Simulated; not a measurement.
Results of a calculation; reference values are marked as such.
Species: Sm IV. Configuration: [Kr] 4d10 4f5 5s2 5p4 6p2 (not the ground configuration).

Code: a radial shooting solver on a logarithmic mesh with Libxc functionals. Model: scalar-relativistic Kohn-Sham, PBEsol, spin-polarised, spherical densities, finite nucleus; open shells are filled with parallel spins first (spin-orbit coupling, left out, can overturn this in heavy ions); Fermi nuclear charge, rms radius 5.0819 fm.

Energy parts (hartree):
total: -10419.0328
kinetic: 11135.4478
electron-nucleus: -25274.0845
Hartree: 3949.8729
exchange-correlation: -230.2690

Orbitals (lengths in bohr, moments of r in powers of bohr):
| orbital | occ. | eigenvalue (hartree) | <r^4> |
|---|---|---|---|
| 1s up | 1 | -1716.097 | 1.319e-06 |
| 1s down | 1 | -1716.090 | 1.319e-06 |
| 2s up | 1 | -281.8290 | 0.0002123 |
| 2s down | 1 | -281.8237 | 0.0002123 |
| 2p up | 3 | -251.6382 | 0.0001574 |
| 2p down | 3 | -251.6313 | 0.0001573 |
| 3s up | 1 | -63.06945 | 0.008353 |
| 3s down | 1 | -62.99780 | 0.008327 |
| 3p up | 3 | -53.62922 | 0.008736 |
| 3p down | 3 | -53.55725 | 0.008704 |
| 3d up | 5 | -40.82584 | 0.007054 |
| 3d down | 5 | -40.76900 | 0.007015 |
| 4s up | 1 | -13.90639 | 0.2076 |
| 4s down | 1 | -13.73577 | 0.2071 |
| 4p up | 3 | -10.79832 | 0.2716 |
| 4p down | 3 | -10.62754 | 0.2707 |
| 4d up | 5 | -6.43461 | 0.4323 |
| 4d down | 5 | -6.26126 | 0.4305 |
| 5s up | 1 | -3.10113 | 5.782 |
| 5s down | 1 | -2.92870 | 6.053 |
| 5p up | 3 | -2.28067 | 9.717 |
| 5p down | 1 | -2.12485 | 10.41 |
| 4f up | 5 | -1.73352 | 2.020 |
| 4f down | 0 | -1.55490 | 2.179 |
| 5d up | 0 | -1.23184 | 31.66 |
| 5d down | 0 | -1.11312 | 34.50 |
| 6s up | 0 | -1.02338 | 131.0 |
| 6s down | 0 | -0.92979 | 129.4 |
| 6p up | 2 | -0.80847 | 223.2 |

The highest occupied level is 6p up at -22.000 eV. The configuration is held as typed, so some empty levels lie below it. The density falls to 0.001 e/bohr^3 at r = 4.75 bohr. Spin moment in Bohr magnetons: 9.

Timing: the run behind this took 0.27 s of wall time on one thread (processor not recorded).
